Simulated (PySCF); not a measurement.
Species: C6H13AlO.
Z-matrix (Å and degrees, PBE0-D3(BJ)/def2-SVP geometry), rows numbered from 1:
```
C 
C   1  1.5171
O   2  1.3909  1  113.09
Al  3  1.7017  2  143.26  1    41.53
C   4  1.9576  3  116.76  2  -174.84
C   5  1.5529  4  114.32  3    42.60
C   6  1.5398  5   88.19  4    96.37
C   7  1.5395  6   88.87  5    19.58
H   1  1.1017  2  111.13  3   -61.10
H   1  1.1011  2  111.00  3   178.74
H   1  1.1018  2  110.56  3    58.91
H   2  1.1058  1  109.35  3  -121.10
H   2  1.1073  1  109.42  3   123.13
H   4  1.5929  3  119.87  2     4.30
H   5  1.1056  4  108.82  3   -87.76
H   6  1.1017  5  118.72  4   -24.91
H   6  1.1026  5  111.70  4  -151.52
H   7  1.1039  6  111.46  5   -93.09
H   7  1.1008  6  118.19  5   141.18
H   8  1.1026  5  111.80  4   151.34
H   8  1.1034  5  119.13  4    24.72
```

Computed with PySCF, TDDFT B3LYP/def2-SVPD, vertical, gas phase, core orbitals frozen in the response.

Frontier orbitals with the atoms that hold most of them (Löwdin shares over 4%, at most four atoms; ? is withheld):

```json
{"orbital": "LUMO+2", "ε (eV)": "0.58", "atoms": "Al4 18%, C1 12%, C8 8%, H14 7%"}
{"orbital": "LUMO+1", "ε (eV)": "-0.02", "atoms": "Al4 48%, O3 6%, C2 4%, C5 4%"}
{"orbital": "LUMO", "ε (eV)": "-0.86", "atoms": "?"}
{"orbital": "HOMO", "ε (eV)": "?", "atoms": "?"}
{"orbital": "HOMO-1", "ε (eV)": "-7.67", "atoms": "O3 48%, C2 16%, H12 8%, H13 6%"}
{"orbital": "HOMO-2", "ε (eV)": "-7.83", "atoms": "O3 55%, C2 12%, C1 11%, Al4 6%"}
{"orbital": "HOMO-3", "ε (eV)": "-8.41", "atoms": "C5 22%, C7 21%, C6 16%, C8 14%"}
```

Give the leading atoms of the HOMO.

C5 (bonded to Al, 2 C and H) 30%; Al4 (bonded to C, O and H) 18%; H14 (bonded to Al) 12%; C6 (bonded to 2 C and 2 H) 8%. By element: carbon 38% or more, aluminium 18%, hydrogen 12% or more.

Which atoms hold the LUMO, and with what shares?

Al4 (bonded to C, O and H) 47%; O3 (bonded to Al and C) 14%; H14 (bonded to Al) 12%; C5 (bonded to Al, 2 C and H) 8%.

What is the HOMO energy, and the HOMO–LUMO gap?

ε(HOMO) = -6.99 eV; the gap is 6.13 eV (0.2253 hartree).

How does S1 compare with the orbital gap of 6.13 eV?

S1 is at 5.06 eV (f = 0.0007), 1.07 eV below the gap, made of HOMO→LUMO (99%). Without the coupling terms of the response equations the lowest excitation would equal the gap.

Give energy, strength and leading configuration of S1, S2, S3 and S4, and follow the Löwdin shares of the leading atoms from the occupied to the empty orbital.

- S1 (5.06 eV, f 0.0007), HOMO→LUMO (99%): C5 30% → 8%, Al4 18% → 47%, O3 at most 8% → 14%
- S2 (5.80 eV, f 0.010), HOMO-1→LUMO (80%): O3 48% → 14%, C2 16% → at most 8%, Al4 at most 7% → 47%
- S3 (6.16 eV, f 0.072), HOMO-2→LUMO (79%): O3 55% → 14%, C2 12% → at most 8%, Al4 6% → 47%
- S4 (6.21 eV, f 0.026), HOMO→LUMO+1 (97%): C5 30% → 4%, Al4 18% → 48%, O3 at most 8% → 6%

One conformer stands for the species.

The TDDFT B3LYP/def2-SVPD run behind this (21 atoms in its input) needed 6.7 min of wall time on one thread (processor not recorded).
